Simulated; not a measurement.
All-electron atom: Pa+ in [Rn] 5f2 7s2.

Calculated with a radial shooting solver on a logarithmic mesh with Libxc functionals: Dirac Kohn-Sham, LDA (Slater exchange, VWN5 correlation), spin-unpolarised, spherical densities, finite nucleus; open shells fill j = l - 1/2 first; Fermi nuclear charge, rms radius 5.6995 fm.

Energy parts (Ry):
| part | energy |
|---|---|
| total | -54545.0632 |
| kinetic | 66304.7026 |
| electron-nucleus | -140299.0497 |
| Hartree | 20359.0233 |
| exchange-correlation | -909.7394 |

Orbitals (lengths in bohr, moments of r in powers of bohr; r(90%) holds 90 % of the orbital's charge):
| orbital | occ. | eigenvalue (Ry) | r(90%) | small-component weight |
|---|---|---|---|---|
| 1s1/2 | 2 | -8272.476 | 0.0257 | 1.24e-01 |
| 2s1/2 | 2 | -1539.235 | 0.0909 | 2.92e-02 |
| 2p1/2 | 2 | -1485.609 | 0.0788 | 2.93e-02 |
| 2p3/2 | 4 | -1219.456 | 0.0922 | 2.49e-02 |
| 3s1/2 | 2 | -387.3996 | 0.221 | 9.99e-03 |
| 3p1/2 | 2 | -362.6287 | 0.213 | 9.96e-03 |
| 3p3/2 | 4 | -301.5000 | 0.238 | 8.66e-03 |
| 3d3/2 | 4 | -261.3943 | 0.213 | 8.55e-03 |
| 3d5/2 | 6 | -248.9056 | 0.220 | 8.23e-03 |
| 4s1/2 | 2 | -98.25324 | 0.467 | 3.61e-03 |
| 4p1/2 | 2 | -87.06893 | 0.471 | 3.51e-03 |
| 4p3/2 | 4 | -71.20425 | 0.521 | 3.01e-03 |
| 4d3/2 | 4 | -53.14532 | 0.531 | 2.80e-03 |
| 4d5/2 | 6 | -50.21704 | 0.546 | 2.68e-03 |
| 4f5/2 | 6 | -26.48080 | 0.559 | 2.34e-03 |
| 4f7/2 | 8 | -25.72585 | 0.567 | 2.29e-03 |
| 5s1/2 | 2 | -22.04634 | 0.965 | 1.15e-03 |
| 5p1/2 | 2 | -17.72568 | 1.01 | 1.06e-03 |
| 5p3/2 | 4 | -14.01051 | 1.13 | 8.84e-04 |
| 5d3/2 | 4 | -7.65969 | 1.30 | 6.93e-04 |
| 5d5/2 | 6 | -7.11283 | 1.34 | 6.55e-04 |
| 6s1/2 | 2 | -3.87908 | 2.14 | 2.78e-04 |
| 6p1/2 | 2 | -2.63684 | 2.43 | 2.21e-04 |
| 6p3/2 | 4 | -2.02501 | 2.77 | 1.72e-04 |
| 7s1/2 | 2 | -0.72965 | 5.35 | 4.61e-05 |
| 5f5/2 | 2 | -0.72574 | 2.52 | 2.66e-04 |
| 5f7/2 | 0 | -0.67297 | 2.62 | 2.53e-04 |

The highest occupied level is 5f5/2 at -9.874 eV. Summed over all electrons, <r^2> = 84.91 bohr^2, which gives a Langevin (diamagnetic) susceptibility term of -67.2 x 10^-6 cm^3/mol. The density falls to 0.001 e/bohr^3 at r = 5.02 bohr.

The run behind this took 0.25 s (wall time) on one thread (processor not recorded).
